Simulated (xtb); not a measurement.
The aim was a calculation of F₄V (SMILES [F][V+]([F])([F])[F]), charge +1, singlet, at a GFN2-xTB geometry (such geometries of metal compounds can be far from the true shape) (the multiplicity is a formal guess), atoms displaced at random by about 0.06 Å a coordinate with xtb with GFN2-xTB.

Input for xtb:
```
$ xtb mol.xyz --gfn 2 --chrg 1 --uhf 0 --ohess --iterations 3 --json

# file mol.xyz
5

V      0.02466524    -0.02117613     0.10603251
F      0.99855842     0.73812177    -0.98095891
F      0.66963603    -0.98108553     1.01513284
F     -0.90752672    -0.89835312    -0.92401305
F     -0.85628679     1.04875564     0.81535621
```

The log (banner, timings and long lists left out):

```
          :  Broyden damping             0.4000000          :
          :  net charge                          1          :
          :  unpaired electrons                  0          :
          ...................................................

 iter      E             dE          RMSdq      gap      omega  full diag
   1    -16.9594260 -0.169594E+02  0.258E+01    1.81       0.0  T
   2    -17.7700834 -0.810657E+00  0.235E+01   14.83       1.0  T
   3    -19.6504822 -0.188040E+01  0.132E+01    6.78       1.0  T

   *** convergence criteria cannot be satisfied within 3 iterations ***

         #    Occupation            Energy/Eh            Energy/eV
      -------------------------------------------------------------
         1        2.0000           -1.2140312             -33.0355
       ...           ...                  ...                  ...
        10        2.0000           -0.8753826             -23.8204
        11        2.0000           -0.8682213             -23.6255
        12        2.0000           -0.8675339             -23.6068
        13        2.0000           -0.8638940             -23.5078
        14        2.0000           -0.8565345             -23.3075
        15        2.0000           -0.8543069             -23.2469
ERROR STOP

Error termination. Backtrace:
        16        2.0000           -0.8528796             -23.2080 (HOMO)
        17                         -0.6037128             -16.4279 (LUMO)
        18                         -0.5922345             -16.1155
        19                         -0.5172974             -14.0764
        20                         -0.5067686             -13.7899
        21                         -0.4881677             -13.2837
       ...                                ...                  ...
        25                          0.2214009               6.0246
      -------------------------------------------------------------
                  HL-Gap            0.2491668 Eh            6.7802 eV
             Fermi-level           -0.7282962 Eh          -19.8179 eV

########################################################################
[ERROR] Program stopped due to fatal error
-3- Single point calculation terminated
-2- xtb_calculator_singlepoint: Electronic structure method terminated
-1- scf: Self consistent charge iterator did not converge
########################################################################

abnormal termination of xtb
```

### Question
What went wrong, and how is it mended?

### Answer
--iterations 3 is too few SCF cycles. The run doesn't converge: `-1- scf: Self consistent charge iterator did not converge`. Mend: leave the default.
```diff
-$ xtb mol.xyz --gfn 2 --chrg 1 --uhf 0 --ohess --iterations 3 --json
+$ xtb mol.xyz --gfn 2 --chrg 1 --uhf 0 --ohess --json
```
The mended run converges to -20.48623 Eh.
